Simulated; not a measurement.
Results at the PBE0-D4/def2-TZVP geometry: HOMO energy (PBE0/def2-TZVPP) -6.60 eV; HOMO–LUMO gap (PBE/def2-TZVPP) 4.21 eV; HOMO energy (PBE/def2-TZVPP) -5.51 eV.

Each molecule was computed in one conformer, which needn't be the lowest.

(1) Which molecule gave them?
A. `N[SiH]1C[SiH2][SiH2]1`
B. `[SiH3][NH][AlH][SeH]`
C. `OC(O)C[SiH3]`
D. `[SiH3]/N=C\[SiH2][SiH3]`

## Answers

(1) A. The others give `[SiH3]/N=C\[SiH2][SiH3]`: -6.68, 2.79, -5.42; `[SiH3][NH][AlH][SeH]`: -7.21, 4.64, -6.07; `OC(O)C[SiH3]`: -8.25, 6.39, -6.57.

Wall-clock time of a run on species here: PBE0-D4/def2-TZVP vibrational analysis, 3.5 min. It ran on 4 threads (processor not recorded). Development build of the program.
